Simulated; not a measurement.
Values are calculated unless marked as measured or tabulated.
Species: Am IV. Configuration: [Rn] 5f6. Level of theory: scalar-relativistic Kohn-Sham, PBE, spin-polarised, spherical densities, point nucleus; open shells are filled with parallel spins first (spin-orbit coupling, left out, can overturn this in heavy ions) (a radial shooting solver on a logarithmic mesh with Libxc functionals). Some entries of the table are withheld. Estimate them.

orbital  occ.  eigenvalue (hartree)  <r^2> (bohr^2)
1s down     1             -4618.991       0.0002380
1s up       1             -4618.991       0.0002380
2s up       1             -875.1472        0.003543
2s down     1             -875.1467        0.003543
2p up       3             -717.9336        0.003231
2p down     3             -717.9330        0.003231
3s up       1             -223.9853         0.02271
3s down     1             -223.9606         0.02271
3p up       3             -180.7199         0.02471
3p down     3             -180.6939         0.02471
3d up       5             -145.2360         0.02063
3d down     5             -145.2158         0.02063
4s up       1             -58.88029          0.1041
4s down     1             -58.86439          0.1041
4p up       3             -44.77696          0.1227
4p down     3             -44.76390          0.1227
4d up       5             -31.29250          0.1334
4d down     5             -31.27804          0.1333
4f up       7             -17.23732          0.1300
4f down     7             -17.21380          0.1299
5s up       1             -14.04596          0.4383
5s down     1             -13.96680          0.4361
5p up       3              -9.63035          0.5610
5p down     3              -9.52570          0.5576
5d up       5              -5.16654             (1)
5d down     5              -5.03837             (2)
6s up       1              -2.90586           2.073
6s down     1              -2.78046           2.114
6p up       3              -1.82685           3.121
6p down     3              -1.73305           3.234
5f up       6                   (3)           1.827
5f down     0                   (4)           1.956

Answer. 
(1) 5d up <r^2> (bohr^2): 0.7701
(2) 5d down <r^2> (bohr^2): 0.7657
(3) 5f up eigenvalue (hartree): -1.13576
(4) 5f down eigenvalue (hartree): -1.00615

Time and hardware: the calculation behind this took 0.39 s of wall time on one thread (processor not recorded).
